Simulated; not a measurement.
## Relative stability

The two ends of one reaction step of C₅H₁₃BO, singlet (PBE0-D4/def2-TZVP).

A:

| atom | x (Å) | y (Å) | z (Å) |
| --- | --- | --- | --- |
| B1 | 0.9835 | -0.2196 | 0.7948 |
| O2 | 0.2487 | 0.6461 | 0.0495 |
| C3 | -1.0336 | 0.3654 | -0.4996 |
| C4 | -0.8758 | -0.3571 | -1.8214 |
| C5 | -1.7619 | 1.6833 | -0.6457 |
| H6 | -1.5907 | -0.2732 | 0.1958 |
| C7 | 2.3740 | 0.3164 | 1.2963 |
| C8 | 0.5175 | -1.6857 | 1.1445 |
| H9 | -1.8518 | -0.5593 | -2.2685 |
| H10 | -0.2967 | 0.2555 | -2.5168 |
| H11 | -0.3581 | -1.3089 | -1.6872 |
| H12 | -1.8444 | 2.1858 | 0.3196 |
| H13 | -2.7675 | 1.5242 | -1.0413 |
| H14 | -1.2196 | 2.3412 | -1.3289 |
| H15 | 2.3366 | 0.4727 | 2.3813 |
| H16 | 3.1716 | -0.4152 | 1.1317 |
| H17 | 2.6590 | 1.2617 | 0.8313 |
| H18 | 1.0033 | -2.3778 | 0.4447 |
| H19 | 0.8617 | -1.9815 | 2.1390 |
| H20 | -0.5560 | -1.8739 | 1.0812 |

B:

```
20
angstrom
B 0.6262 -0.6063 1.2328
O 0.6240 0.3842 -1.2344
C -0.5582 0.6272 -1.3172
C -1.5387 -0.3907 -1.8275
C -1.1226 1.9525 -0.8893
H -0.5666 -0.4155 1.2815
C 1.5651 0.4934 1.8188
C 1.1213 -2.0240 0.8097
H -2.2357 -0.6530 -1.0258
H -2.1340 0.0229 -2.6458
H -1.0143 -1.2840 -2.1605
H -0.3191 2.6302 -0.6079
H -1.7877 1.7999 -0.0339
H -1.7248 2.3933 -1.6879
H 1.2126 1.5109 1.6361
H 1.5512 0.3641 2.9122
H 2.6059 0.4094 1.4992
H 2.1706 -2.0600 0.5094
H 1.0168 -2.6677 1.6970
H 0.5078 -2.4869 0.0337
```

Basis: def2-TZVPP; cores frozen in the correlated methods. B3LYP uses VWN-RPA correlation.

Problem. Which structure is lower at CCSD(T), and by how much? (To be estimated.)

Solution. The calculation gives: A, by 2.039 eV (electronic energy, against the other). By their contacts, A is C₅H₁₃BO ([CH3][B]([CH3])[O][CH]([CH3])[CH3]) and B is a complex of C₂H₇B ([CH3][BH][CH3]) + C₃H₆O (CC(C)=O).

All methods give the same order:

```tsv
method	E(B) − E(A) (eV)
SPW92	2.371
PBE-D4	1.951
BLYP-D4	1.799
r2SCAN-D4	1.998
B97M-V	1.959
PBE0-D4	2.076
B3LYP-D4	1.922
r2SCAN0-D4	2.101
BHLYP-D4	2.034
CAM-B3LYP-D4	2.042
wB97X-V	2.021
wB97M-V	2.016
B2PLYP	1.961
PBE-QIDH	2.160
RPA on PBE	1.982
HF	1.813
MP2	2.101
CCSD	2.044
CCSD(T)	2.039
```

No T1 diagnostic of these runs exceeds 0.013.

Labels in which every atom is bracketed show which atoms are joined, not bond orders.

For scale, one of the runs: CCSD(T)/def2-TZVPP, 399 basis functions (an equivalent command: `dft run in.yaml --threads 2 --backend cuda`). The run took 52 s on 2 CPU threads and a share of one NVIDIA H100 (shared host), with 0.88 GiB of host memory at its peak.
